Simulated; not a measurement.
The titanium ion Ti4+, 18 electrons, occupied as [Ne] 3s2 3p4 4s2 (not the ground configuration).

All-electron calculation, scalar-relativistic Kohn-Sham, PBEsol, spin-polarised, spherical densities, point nucleus; open shells are filled with parallel spins first. Program: a radial shooting solver on a logarithmic mesh with Libxc functionals.

Energy parts (hartree):
total: -845.12032
kinetic: 852.34765
electron-nucleus: -1962.84636
Hartree: 303.92007
exchange-correlation: -38.54168

Orbitals (lengths in bohr, moments of r in powers of bohr; r(max) is where P^2 peaks; r(90%) holds 90 % of the orbital's charge):
orbital  occ.  eigenvalue (hartree)   r(max)     <r^2>  r(90%)   <1/r>
1s up       1             -181.7393  0.04559  0.006524   0.124   21.78
1s down     1             -181.7062  0.04559  0.006522   0.124   21.79
2s up       1             -22.68683   0.2689    0.1247   0.504   4.551
2s down     1             -22.65823   0.2690    0.1244   0.504   4.551
2p up       3             -19.31040   0.2193    0.1033   0.476   4.456
2p down     3             -19.27053   0.2195    0.1031   0.475   4.455
3s up       1              -4.87514   0.8414     1.013    1.39   1.501
3s down     1              -4.73672   0.8420     1.024    1.40   1.494
3p up       3              -3.95460   0.8561     1.104    1.47   1.403
3p down     1              -3.82079   0.8576     1.124    1.49   1.393
3d up       0              -2.55482   0.8163     1.252    1.63   1.199
3d down     0              -2.43800   0.8168     1.299    1.66   1.188
4s up       1              -1.61508    2.084     5.520    3.16  0.6139
4s down     1              -1.59569    2.111     5.649    3.20  0.6051
4p up       0              -1.35326    2.255     6.526    3.45  0.5624
4p down     0              -1.33797    2.284     6.674    3.49  0.5561
5s up       0              -0.75705    4.184     19.77    5.88  0.3253
5s down     0              -0.75053    4.224     20.12    5.92  0.3218
4f up       0              -0.70081    2.659     10.75    4.59  0.3766
4f down     0              -0.69384    2.714     11.16    4.66  0.3671

The highest occupied level is 4s down at -43.421 eV. The configuration is held as typed, so some empty levels lie below it. Spin moment in Bohr magnetons: 2.

Time and hardware: the calculation behind this needed 0.15 s on one thread (processor not recorded).
